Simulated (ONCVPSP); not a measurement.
**Pseudopotential generation for gold: ONCV, PBE, scalar-relativistic.**

ONCVPSP 4.0.1 was run on this input:

```
# ATOM AND REFERENCE CONFIGURATION
# atsym  z   nc   nv     iexc    psfile
  Au 79.00   12    2        4      upf
#
#   n    l    f
    1    0    2.00
    2    0    2.00
    2    1    6.00
    3    0    2.00
    3    1    6.00
    3    2   10.00
    4    0    2.00
    4    1    6.00
    4    2   10.00
    4    3   14.00
    5    0    2.00
    5    1    6.00
    5    2   10.00
    6    0    1.00
#
# PSEUDOPOTENTIAL AND OPTIMIZATION
# lmax
    2
#
#   l,   rc,      ep,       ncon, nbas, qcut
    0    2.00    0.00    4    8    2.80
    1    1.95    0.16    4    8    5.00
    2    2.00    0.00    3    7    6.70
#
# LOCAL POTENTIAL
# lloc, lpopt,  rc(5),   dvloc0
    4    5    1.60    4.00
#
# VANDERBILT-KLEINMAN-BYLANDER PROJECTORs
# l, nproj, debl
    0    2    0.70
    1    2    0.60
    2    2    2.30
#
# MODEL CORE CHARGE
# icmod, fcfact, rcfact
    2    0.55    0.70
#
# LOG DERIVATIVE ANALYSIS
# epsh1, epsh2, depsh
   -2.00    5.00    0.02
#
# OUTPUT GRID
# rlmax, drl
    6.00    0.01
#
# TEST CONFIGURATIONS
# ncnf
    4
# nvcnf
#   n    l    f
    2
    5    2   10.00
    6    0    0.00
#
    2
    5    2    9.00
    6    0    0.00
#
    2
    5    2    8.00
    6    0    0.00
#
    2
    5    2    7.00
    6    0    0.00
#
```

Command:

```bash
oncvpsp.x < Au.dat > Au.out
```

The program printed (shortened: citation, most of the input echo, consistency checks and plot data are left out):

```
[... start of the log left out ...]
         0.00010     0.00272       16.56
         0.00001     0.00027       30.80

Calculating optimized projector #   2

 for l=   0

    Fraction of norm inside rc  0.137910
    Optimizing pswf for qcut=   2.80 a_B^-1,  ecut=   3.93 Ha
    Residual kinetic energy error=  5.72D-03 Ha

    Energy error per electron        Cutoff
         Ha          eV             Ha
         0.01000     0.27211        3.50
         0.00100     0.02721       18.82
         0.00010     0.00272       54.28
         0.00001     0.00027       62.57

   Wellstate for l =  1  n =  6
     eigenvalue =   0.1600
     asymptotic potential =   0.6600
     half-point radius =  4.0224

   Wellstate for l =  1  n =  7
     eigenvalue =   0.7600
     asymptotic potential =   1.2600
     half-point radius =  5.2034

Calculating optimized projector #   1

 for l=   1

    Fraction of norm inside rc  0.114222
    Optimizing pswf for qcut=   5.00 a_B^-1,  ecut=  12.48 Ha

optimize: ERROR ps0norm > uunorm, code will stop
```

The run stopped because the continuity conditions at rc already need more norm inside rc than the all-electron wave has, so norm conservation cannot be met.

The run took about 0.51 s on one core of a shared server CPU.
